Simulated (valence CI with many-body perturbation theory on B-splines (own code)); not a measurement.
The numbers below are computed, except where a source is named.
## Sensitivity of CI+MBPT for Cf XCIII

Method: configuration interaction combined with many-body perturbation theory (CI+MBPT): four valence electrons over a frozen Dirac-Fock core [He], radial functions for each j: 6 s, 6 p, 5 d, 3 f, 1 g, with the one-electron correlation potential Σ1, the two-electron term Σ2, the three-electron term Σ3, Breit, model QED; selected CI, second order for the rest, scaled by the run's own slope (own B-spline code, finite nucleus).

No measured spectrum was set against this ion. As an estimate, large intervals hold to a few tenths of a per cent, small ones and those within an open d or f shell to about a per cent.

The reference run has the lowest level (2s^2 2p1/2^2) J=0 and an ionisation energy of 36468.5 eV. Its largest variational space holds 7289 state functions.

Levels are named by their leading jj configuration (3d3/2^4 stands for four electrons in 3d with j = 3/2), which in mixed levels can hold well under half, so a name can repeat and another be missing. Letters in brackets count levels of one name in rising energy.

| Level | Reference (eV) | Shift (cm⁻¹) |
| --- | --- | --- |
| (2s^2 2p1/2 2p3/2) J=1 | 5479 | +2784 |
| (2s^2 2p1/2 2p3/2) J=2 | 5494 | +3880 |
| (2s 2p1/2^2 2p3/2) J=2 | 5972 | +3057 |
| (2s 2p1/2^2 2p3/2) J=1 | 6104 | +4288 |
| (2s^2 2p3/2^2) J=2 | 11038 | +2998 |
| (2s^2 2p3/2^2) J=0 | 11135 | +180 |
| (2s 2p1/2 2p3/2^2) J=2 [a] | 11419 | +2463 |
| (2s 2p1/2 2p3/2^2) J=3 | 11464 | +2203 |
| (2s 2p1/2 2p3/2^2) J=0 | 11577 | +243 |
| (2s 2p1/2 2p3/2^2) J=1 [a] | 11610 | +3634 |
| (2s 2p1/2 2p3/2^2) J=2 [b] | 11613 | +3267 |
| (2s 2p1/2 2p3/2^2) J=1 [b] | 11620 | +3575 |

The ionisation energy moves by -0.006 eV.

Which of these changes was made?
A. correlating orbitals by l 3 3 3 2 1 → 2 2 2 0 2; scale of Σ1 1 → 0; scale of Σ2 1 → 0; three-electron term on → off
B. size limit of the variational space 10000 → 1500; second order for the rest on → off
C. cutoff of virtual states (hartree) 19208 → 512

B. size limit of the variational space 10000 → 1500; second order for the rest on → off.

Run times: 4 timed runs behind this took 2.8 to 5.9 s of wall time each, on one thread of Intel Xeon Platinum 8375C (Ice Lake). The hosts were shared with other jobs, which can slow a run.
